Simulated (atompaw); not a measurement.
**Te (Z = 52): PAW (atompaw) pseudisation with LDA (PW92), scalar-relativistic reference atom.**

The input file (atompaw 4.2.0.5):

```
Te 52
LDA-PW scalarrelativistic loggrid 1500 logderivrange -3 5 201
5 5 4 0 0 0
5 1 3.5
0 0 0
c
c
c
c
v
c
c
c
v
c
c
2
2.05 1.80 1.60 1.75
y
3.4
n
y
0.45
n
y
-0.15
y
1.15
n
bloechl sinc
3 -0.5 troulliermartins
PWSCFOUT
UPFDX 0.0125d0 UPFXMIN -7.d0 UPFZMESH 52.d0
END
```

Command:

```bash
atompaw < Te.input > Te.log
```

Resulting log (summary file):

```
[... start of the log left out ...]
   Valence                  :     -350.70206905137763

 PAW parameters:
       lmax =            2
         rc =    2.0512972705125461
        irc =         1080
   rc_shape =    1.8154728700620852
    rc_vloc =    1.6067574612453746
    rc_core =    1.7532171187566057
   Vloc: Norm-conserving Troullier-Martins with l= 3;e=  -5.0000E-01
   Projector type: Bloechl + Gram-Schmidt ortho.
   Sinc^2 compensation charge shape zeroed at   1.8155E+00

 Number of basis functions     6
 No.   n  nodes  l      Energy         Cp coeff         Occ
  1    5    4    0   -0.1426234E+01 -0.3387645E+02  0.2000000E+01
  2  999    5    0    0.3400000E+01 -0.4060135E+02  0.0000000E+00
  3    5    3    1   -0.7253077E+00 -0.2693581E+02  0.3500000E+01
  4  999    4    1    0.4500000E+00 -0.9572266E+01  0.0000000E+00
  5  999    2    2   -0.1500000E+00 -0.4180411E+02  0.0000000E+00
  6  999    3    2    0.1150000E+01 -0.4422487E+01  0.0000000E+00

 Eigenvalues of overlap operator (in the basis of projectors):
    1       -7.51602592E-03
    2        6.79375097E-04
    3        4.24023548E-02
    4        3.42634229E-01
    5        1.82976163E+00
    6        3.20859772E+01

The overlap operator has at least one negative eigenvalue!
It might be not positive definite...
Program is stopping.
This probably means that your projectors are too similar
or that your PAW basis is incomplete.
Advice: try to change your input parameters (f.i. : reference energies).
```

The run stopped because the overlap operator built from these waves and projectors is not positive definite.

The run took about 1.9 s on one core of a shared server CPU.
